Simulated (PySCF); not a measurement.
Isomers of C7H10ClFO.

All values: PBE0/pcSseg-1 (PySCF) at GFN2-xTB geometries, gas phase, one conformer each.

(1) Rank by HOMO energy, highest first.
A. `[CH3:1][C@@H:2]1[C@@H:3]([F:4])[CH2:5][C@:6]1([CH3:7])[C:8](=[O:9])[Cl:10]` with C5–C6–C8–O9 -6°, C1–C2–C3–F4 109°, C2–C3–C5–C6 10°, C3–C5–C6–C7 -128°, C1–C2–C6–C5 131°
B. `[CH3:1][C:2]([CH3:3])([CH3:4])/[CH:5]=[C:6](/[Cl:7])[C:8](=[O:9])[F:10]` with C5–C6–C8–O9 0°
C. `[CH2:1]=[CH:2][C@:3]([F:4])([C:5](=[O:6])[Cl:7])[CH:8]([CH3:9])[CH3:10]` with C1–C2–C3–F4 3°, C2–C3–C5–O6 -67°, C2–C3–C8–C9 -59°

(2) Rank by HOMO–LUMO gap, highest first.
A. `[CH3:1][C@@H:2]1[C@@H:3]([F:4])[CH2:5][C@:6]1([CH3:7])[C:8](=[O:9])[Cl:10]` with C5–C6–C8–O9 -6°, C1–C2–C3–F4 109°, C2–C3–C5–C6 10°, C3–C5–C6–C7 -128°, C1–C2–C6–C5 131°
B. `[CH2:1]=[CH:2][C@@:3]([CH3:4])([C:5](=[O:6])[Cl:7])[C@@H:8]([CH3:9])[F:10]` with C1–C2–C3–C4 25°, C2–C3–C5–O6 137°, C2–C3–C8–C9 -54°
C. `[CH3:1][C@@:2]1([C:3](=[O:4])[Cl:5])[CH2:6][CH2:7][CH2:8][C@@H:9]1[F:10]` with C1–C2–C3–O4 116°, C1–C2–C6–C7 79°, C2–C6–C7–C8 31°, C6–C7–C8–C9 -10°, C7–C8–C9–F10 104°
D. `[CH3:1][C:2]([CH3:3])([CH3:4])/[CH:5]=[C:6](/[Cl:7])[C:8](=[O:9])[F:10]` with C5–C6–C8–O9 0°
E. `[CH3:1][C:2]([CH3:3])([CH3:4])/[C:5]([Cl:6])=[CH:7]\[C:8](=[O:9])[F:10]` with C5–C7–C8–O9 -1°
F. `[CH3:1][C:2]([CH3:3])([CH3:4])/[C:5](=[CH:6]\[F:7])[C:8](=[O:9])[Cl:10]` with C2–C5–C8–O9 33°

## Answers

(1) B (-7.88 eV), C (-8.07 eV), A (-8.50 eV).

(2) C (7.44 eV), A (7.31 eV), B (6.73 eV), F (6.19 eV), E (5.78 eV), D (5.54 eV).

All values together:

```tsv
SMILES	μ (D)	HOMO (eV)	LUMO (eV)	lowest IAO charge (e)	highest IAO charge (e)	lowest Hirshfeld charge (e)	highest Hirshfeld charge (e)
CC(C)(C)/C(=C\F)C(=O)Cl	2.14	-8.04	-1.85	-0.422 (C)	+0.360 (C)	-0.175 (O)	+0.184 (C)
C[C@@H]1[C@@H](F)C[C@]1(C)C(=O)Cl	1.79	-8.50	-1.18	-0.429 (C)	+0.358 (C)	-0.191 (O)	+0.191 (C)
C=C[C@](F)(C(=O)Cl)C(C)C	2.60	-8.07	-1.41	-0.425 (C)	+0.340 (C)	-0.194 (O)	+0.174 (C)
C[C@@H]1CC[C@@](F)(C(=O)Cl)C1	3.00	-8.51	-1.24	-0.419 (C)	+0.340 (C)	-0.193 (O)	+0.174 (C)
C[C@@]1(C(=O)Cl)CCC[C@@H]1F	4.32	-8.39	-0.96	-0.418 (C)	+0.371 (C)	-0.188 (O)	+0.185 (C)
CC(C)(C)/C=C(/Cl)C(=O)F	3.35	-7.88	-2.34	-0.417 (C)	+0.599 (C)	-0.183 (O)	+0.231 (C)
C=C[C@@H](CC)[C@H](F)C(=O)Cl	2.42	-7.99	-1.41	-0.417 (C)	+0.338 (C)	-0.197 (O)	+0.176 (C)
C=C[C@@](C)(C(=O)Cl)[C@@H](C)F	1.45	-7.97	-1.24	-0.442 (C)	+0.362 (C)	-0.185 (O)	+0.193 (C)
C[C@@H]1CC[C@@H](C(=O)Cl)[C@H]1F	4.05	-8.48	-1.06	-0.422 (C)	+0.369 (C)	-0.191 (O)	+0.181 (C)
CC(C)(C)/C(Cl)=C\C(=O)F	2.92	-8.05	-2.26	-0.417 (C)	+0.596 (C)	-0.198 (O)	+0.232 (C)
```

Conformers: `[CH3:1][C:2]([CH3:3])([CH3:4])/[C:5](=[CH:6]\[F:7])[C:8](=[O:9])[Cl:10]` with C2–C5–C8–O9 33°; `[CH3:1][C@@H:2]1[C@@H:3]([F:4])[CH2:5][C@:6]1([CH3:7])[C:8](=[O:9])[Cl:10]` with C5–C6–C8–O9 -6°, C1–C2–C3–F4 109°, C2–C3–C5–C6 10°, C3–C5–C6–C7 -128°, C1–C2–C6–C5 131°; `[CH2:1]=[CH:2][C@:3]([F:4])([C:5](=[O:6])[Cl:7])[CH:8]([CH3:9])[CH3:10]` with C1–C2–C3–F4 3°, C2–C3–C5–O6 -67°, C2–C3–C8–C9 -59°; `[CH3:1][C@@H:2]1[CH2:3][CH2:4][C@@:5]([F:6])([C:7](=[O:8])[Cl:9])[CH2:10]1` with C4–C5–C7–O8 33°, C1–C2–C3–C4 -164°, C2–C3–C4–C5 34°, C3–C4–C5–F6 106°, C4–C5–C10–C2 -13°; `[CH3:1][C@@:2]1([C:3](=[O:4])[Cl:5])[CH2:6][CH2:7][CH2:8][C@@H:9]1[F:10]` with C1–C2–C3–O4 116°, C1–C2–C6–C7 79°, C2–C6–C7–C8 31°, C6–C7–C8–C9 -10°, C7–C8–C9–F10 104°; `[CH3:1][C:2]([CH3:3])([CH3:4])/[CH:5]=[C:6](/[Cl:7])[C:8](=[O:9])[F:10]` with C5–C6–C8–O9 0°; `[CH2:1]=[CH:2][C@@H:3]([CH2:4][CH3:5])[C@H:6]([F:7])[C:8](=[O:9])[Cl:10]` with C1–C2–C3–C4 124°, C2–C3–C4–C5 -64°, C2–C3–C6–F7 -64°, C3–C6–C8–O9 -62°; `[CH2:1]=[CH:2][C@@:3]([CH3:4])([C:5](=[O:6])[Cl:7])[C@@H:8]([CH3:9])[F:10]` with C1–C2–C3–C4 25°, C2–C3–C5–O6 137°, C2–C3–C8–C9 -54°; `[CH3:1][C@@H:2]1[CH2:3][CH2:4][C@@H:5]([C:6](=[O:7])[Cl:8])[C@H:9]1[F:10]` with C4–C5–C6–O7 26°, C1–C2–C3–C4 -164°, C2–C3–C4–C5 29°, C3–C4–C5–C6 -123°, C4–C5–C9–F10 -143°; `[CH3:1][C:2]([CH3:3])([CH3:4])/[C:5]([Cl:6])=[CH:7]\[C:8](=[O:9])[F:10]` with C5–C7–C8–O9 -1°.

Timing: 10 timed runs behind this (PBE0/pcSseg-1 NMR shielding; inputs of 20 atoms) took 35 s to 3 min of wall time each (median 51 s), on one thread of various Arm Neoverse and Intel Xeon processors (where recorded). Some hosts were shared, so the times are rough.
